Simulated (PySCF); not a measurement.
CH6N2Si2.
SMILES with atom numbers: `[N:1]#[C:2][Si@H:3]([NH2:4])[SiH3:5]` (hydrogens: H6 on Si3; H7, H8 on N4; H9, H10, H11 on Si5)

The same species was optimised twice, with GFN2-xTB and with PBE0-D3(BJ)/def2-SVP (PySCF), and the same property calculations (PySCF, gas phase) were run on both structures.

| coordinate | GFN2-xTB | PBE0-D3(BJ)/def2-SVP | change |
| --- | --- | --- | --- |
| Si3–Si5 (Å) | 2.308 | 2.353 | +0.045 |
| Si5–H10 (Å) | 1.465 | 1.494 | +0.029 |
| Si5–H9 (Å) | 1.466 | 1.496 | +0.030 |
| Si5–H11 (Å) | 1.465 | 1.493 | +0.028 |
| Si3–H6 (Å) | 1.468 | 1.489 | +0.021 |
| N1≡C2 (Å) | 1.147 | 1.161 | +0.014 |
| N4–H8 (Å) | 1.008 | 1.015 | +0.007 |
| N4–H7 (Å) | 1.007 | 1.014 | +0.007 |
| C2–Si3 (Å) | 1.882 | 1.879 | -0.003 |
| Si3–N4 (Å) | 1.724 | 1.721 | -0.003 |
| Si5–Si3–H6 (°) | 119.8 | 113.9 | -5.9 |
| N4–Si3–H6 (°) | 104.5 | 108.9 | +4.4 |
| Si3–Si5–H9 (°) | 112.0 | 108.7 | -3.3 |
| C2–Si3–Si5 (°) | 109.2 | 106.5 | -2.7 |
| C2–Si3–N4 (°) | 111.1 | 113.4 | +2.3 |
| H9–Si5–H11 (°) | 107.2 | 109.4 | +2.2 |
| H10–Si5–H11 (°) | 107.3 | 109.4 | +2.1 |
| C2–Si3–H6 (°) | 102.1 | 104.1 | +2.0 |

Rotational constants: A = 3811, B = 2049, C = 1466 MHz (GFN2-xTB) against A = 3641, B = 2069, C = 1453 MHz (PBE0-D3(BJ)/def2-SVP). Point groups within 0.08 Å: C1 and C1.

On the GFN2-xTB structure: HOMO (eV) -8.15 [PBE0/pcSseg-1]; LUMO (eV) -1.11 [PBE0/pcSseg-1]; dipole (D) 3.64 [PBE0/pcSseg-1]; GIAO shielding of N1 (ppm) -89.2 [PBE0/pcSseg-1]; GIAO shielding of C2 (ppm) 59.1 [PBE0/pcSseg-1]; GIAO shielding of Si3 (ppm) 412.1 [PBE0/pcSseg-1]; GIAO shielding of N4 (ppm) 252.8 [PBE0/pcSseg-1]; GIAO shielding of Si5 (ppm) 462.4 [PBE0/pcSseg-1].

Q: What do these properties become on the PBE0-D3(BJ)/def2-SVP structure?

A: 
```json
{"property": "HOMO (eV)", "level": "PBE0/pcSseg-1", "on GFN2-xTB": "-8.15", "on PBE0-D3(BJ)/def2-SVP": "-8.23", "change": "-0.08"}
{"property": "LUMO (eV)", "level": "PBE0/pcSseg-1", "on GFN2-xTB": "-1.11", "on PBE0-D3(BJ)/def2-SVP": "-1.02", "change": "+0.09"}
{"property": "dipole (D)", "level": "PBE0/pcSseg-1", "on GFN2-xTB": "3.64", "on PBE0-D3(BJ)/def2-SVP": "3.66", "change": "+0.02"}
{"property": "energy, GFN2-xTB geometry as zero (kcal/mol)", "level": "PBE0/pcSseg-1", "on GFN2-xTB": "0.0", "on PBE0-D3(BJ)/def2-SVP": "-1.8", "change": "-1.8"}
{"property": "GIAO shielding of N1 (ppm)", "level": "PBE0/pcSseg-1", "on GFN2-xTB": "-89.2", "on PBE0-D3(BJ)/def2-SVP": "-99.6", "change": "-10.4"}
{"property": "GIAO shielding of C2 (ppm)", "level": "PBE0/pcSseg-1", "on GFN2-xTB": "59.1", "on PBE0-D3(BJ)/def2-SVP": "55.8", "change": "-3.3"}
{"property": "GIAO shielding of Si3 (ppm)", "level": "PBE0/pcSseg-1", "on GFN2-xTB": "412.1", "on PBE0-D3(BJ)/def2-SVP": "413.5", "change": "+1.4"}
{"property": "GIAO shielding of N4 (ppm)", "level": "PBE0/pcSseg-1", "on GFN2-xTB": "252.8", "on PBE0-D3(BJ)/def2-SVP": "252.2", "change": "-0.6"}
{"property": "GIAO shielding of Si5 (ppm)", "level": "PBE0/pcSseg-1", "on GFN2-xTB": "462.4", "on PBE0-D3(BJ)/def2-SVP": "452.2", "change": "-10.2"}
```

The heavy atoms differ by 0.033 Å rms after alignment. Among all bonds Si3–Si5 changes most (+0.045 Å). Changes are differences of the printed values. Neither structure is proved a minimum here.

Conformer computed: `[N:1]#[C:2][Si@H:3]([NH2:4])[SiH3:5]`: H–N4–Si3–C2 -77°, H–N4–Si3–C2 66°.

Wall time of the runs with 11 atoms in the input: PBE0/pcSseg-1 NMR shielding (2 runs), 11 s each; PBE0-D3(BJ)/def2-SVP geometry optimisation, 20 s. They ran on one thread of Arm Neoverse V1 (where recorded). Each time covers all that its run computed. Some hosts were shared with other jobs.
